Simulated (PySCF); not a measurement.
Cl3Si, charge +1, singlet, geometry from GFN2-xTB (a state made from the parent by changing its charge), with bond 3-2 at 1.3 times its length. Base run: R2SCAN/3-21G (PySCF).

Geometry (Å):
```xyz
4

Cl     1.8865    -0.4490    -0.0262
Si     0.0000     0.0000     0.0000
Cl    -1.7322    -1.8319    -0.0148
Cl    -0.5541     1.8582     0.0375
```
Charge +1, spin multiplicity 1.
All else is at PySCF's defaults.
Base energy -1661.38402 Eh.

Each row names what was changed in the base input (with any setting that the change needs).

```
change                                       ΔE vs base (µEh)  SCF cycles        outcome
-------------------------------------------  ----------------  ----------  -------------
base                                                      0.0          10      converged
diis = off (with mf.max_cycle = 100)                        -         100  not converged
DIIS = ADIIS                                              0.0          21      converged
damp = 0.5; diis_start_cycle = 5                          0.0          15      converged
conv_tol = 1e-7                                           0.0           9      converged
init_guess = huckel                                       0.0          13      converged
conv_tol = 1e-11                                          0.0          12      converged
init_guess = vsap                                         0.0           8      converged
diis_space = 4                                            0.0          11      converged
init_guess = atom                                         0.0          10      converged
level_shift = 0.5 (with mf.max_cycle = 100)               0.0          23      converged
init_guess = sap                                          0.0          11      converged
conv_tol = 1e-4                                           9.1           7      converged
```
